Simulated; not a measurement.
Computed with an electronic-structure code on PBE0-D4/def2-TZVP structures; ΔE is electronic, products minus reactants. CCSD(T)/CBS is the MP2 limit (def2-TZVPP, def2-QZVPP) plus CCSD(T) − MP2 in def2-TZVPP, frozen cores. Functionals use def2-TZVPP. B3LYP here is the variant with VWN-RPA as its local correlation; programs differ in this. HSE06 is defined as in plane-wave codes. For Ge outer-core shells are correlated without core-valence functions, which leaves a few kJ/mol of doubt a bond. Scalar relativity is left out up to krypton. Each species was taken in one conformer, which may not be the lowest.

Reaction (substitution at a C–Zn bond): `C[S][Zn][CH](C)C` + `[OH][GeH2][F]` → `CC(C)[O][GeH2][F]` + `C[S][ZnH]`

(1) Is it downhill or uphill in electronic energy at CCSD(T)/CBS, and by how much? (Best estimate.)

(2) What do these levels give: revPBE-D4, r2SCAN-D4, B97M-V, B3LYP-D4, HSE06-D4, CAM-B3LYP-D4, PBE-QIDH, HSE06, LC-ωPBE, CCSD(T)/def2-SVP, MP2/def2-TZVPP, CCSD/def2-TZVPP? (An estimate is asked.)

Largest T1 diagnostic among the species: 0.014.

## Answers

(1) The calculation gave: Uphill: ΔE = +7.3 kcal/mol.

(2) Computed: revPBE-D4 6.8, r2SCAN-D4 6.1, B97M-V 3.1, B3LYP-D4 5.4, HSE06-D4 6.7, CAM-B3LYP-D4 4.1, PBE-QIDH 7.2, HSE06 7.2, LC-ωPBE 6.3, CCSD(T)/def2-SVP 3.9, MP2/def2-TZVPP 9.1, CCSD/def2-TZVPP 6.0 kcal/mol.

In def2-TZVPP, CCSD(T) changes the Hartree–Fock value by +4.8 kcal/mol (the triples alone add +0.5 kcal/mol) and MP2 by +7.5 kcal/mol. At CCSD(T), def2-SVP lies −3.4 kcal/mol from the extrapolated value and def2-TZVPP −0.8 kcal/mol. The D4 term adds −1.0 kcal/mol with B3LYP and −0.6 kcal/mol with PBE0; it sums over pairs of atoms, weighted by their polarisabilities, and B3LYP, whose exchange is more repulsive, gets the larger term.

Wall times of runs on species here (6 to 16 atoms): revPBE-D4/def2-TZVPP single point (4 runs), 0.95 to 8.5 s each on 2 to 4 threads, plus one NVIDIA H100 GPU for one of the runs; PBE0-D4/def2-TZVP vibrational analysis (4 runs), 43 s to 2.2 min each on 2 to 4 threads, plus one NVIDIA H100 GPU for 2 of the runs. They ran on AMD EPYC 7R13 or Arm Neoverse V2 (where recorded). Some hosts and some GPUs were shared, so the times are rough. The program was a development build.
